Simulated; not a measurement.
Reactions of `OC1BC=C1`.

Isolated molecules relaxed with PBE0-D4/def2-TZVP; ΔE leaves out vibrations. CBS: MP2 limit from def2 TZ/QZ plus the TZ coupled-cluster correction, frozen cores. This one scheme is used for every species, atoms too. DFT in def2-TZVPP. No spin–orbit coupling; open shells (•) take unrestricted orbitals. Spin–orbit coupling would lower the free atoms: a little for B, C, O. Each species was taken in one conformer, which may not be the lowest.

| reaction | CCSD(T)/def2-SVP (kcal/mol) | PBE0-D4 (kcal/mol) | CCSD(T)/CBS(def2) (kcal/mol) |
| --- | --- | --- | --- |
| `OC1BC=C1` → `OCB1C=C1` | -0.2 | -1.1 | -1.0 |
| `OC1BC=C1` → `C#CBCO` | 8.2 | 10.8 | 4.7 |
| `OC1BC=C1` → `OCC1=CB1` | 0.3 | 0.2 | 0.7 |
| `OC1BC=C1` → `CC#CBO` | -47.7 | -40.0 | -45.8 |
| `OC1BC=C1` → `BC1OC1=C` | 22.7 | 23.1 | 24.0 |
| `OC1BC=C1` → B• + 3 C• + 5 H• + O• | 948.5 | 1006.5 | 990.1 |
| `OC1BC=C1` + H₂ → `B1C=CC1` + H₂O | -21.8 | -23.4 | -24.8 |
| `OC1BC=C1` → `C=C1CBO1` | -39.1 | -35.3 | -36.2 |
| `OC1BC=C1` → `BC1=CCO1` | 15.5 | 17.1 | 16.6 |

Largest T1 diagnostic: 0.014, for `BC1=CCO1`.

Wall-clock times of runs on species here: PBE0-D4/def2-TZVP vibrational analysis (11 runs), 0.15 s to 6.6 min each. They ran on 2 threads of various AMD EPYC, Arm Neoverse and Intel Xeon processors (where recorded). Some shared hosts; development build.
